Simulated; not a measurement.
`[F][AlH][CH2]S` + `CCl` → `[F][AlH][CH2]CCl` + H₂S  (formal exchange of groups at a C–S bond)

Computed with an electronic-structure code on PBE0-D4/def2-TZVP structures; ΔE is electronic, products minus reactants. CCSD(T)/CBS adds triple-zeta CCSD(T) − MP2 to the extrapolated MP2 energy (def2 sets, frozen cores). This one scheme is used for every species. Functionals use def2-TZVPP. One conformer a species, not always the lowest.

```
 level  ΔE (kJ/mol)
   PBE        -17.3
revPBE        -14.3
```

**Question.** What does CCSD(T)/CBS give? (An estimate is asked.)

**Answer.** Computed: -19.5 kJ/mol. The listed levels differ from it by 2.2, 5.2 kJ/mol.

**Question.** What do rigid-rotor, harmonic-oscillator terms from PBE0-D4/def2-TZVP frequencies (298.15 K, 1 bar) make of the CCSD(T)/CBS value? (An estimate is asked.)

**Answer.** The calculation gave: ΔZPE = -6.4 kJ/mol, ΔH = -24.4 kJ/mol, ΔS = -5 J/(mol·K), ΔG = -23.0 kJ/mol. Modes under 50 cm⁻¹ make the entropy rough.

Largest T1 diagnostic among the species: 0.012.

In def2-TZVPP, CCSD(T) changes the Hartree–Fock value by −6.6 kJ/mol (the triples alone add −0.4 kJ/mol) and MP2 changes it by −6.0 kJ/mol. Leaving LDA and LC-ωPBE aside and taking each functional with its dispersion term where it has one, the values, not all of them listed here, spread over 3.0 kJ/mol, from B97M-V to BHLYP-D4. LDA lies −8.6 kJ/mol from PBE without D4.

CCSD(T)/CBS has its own doubt, a few kJ/mol and more with outer-core shells, so smaller differences from it don't rank the levels.

Wall-clock times of runs on species here (3 to 10 atoms): PBE0-D4/def2-TZVPP single point (4 runs), 0.25 to 3.7 s each; BHLYP-D4/def2-TZVPP single point (4 runs), 1.3 to 75 s each; PBE0-D4/def2-TZVP relaxation (4 runs), 0.6 to 22 s each; PBE0-D4/def2-TZVP vibrational analysis (4 runs), 2.9 s to 2.7 min each. They ran on 2 to 4 threads of Arm Neoverse V1 or Intel Xeon Platinum 8581C (where recorded). Some hosts were shared, and the program was a development build.
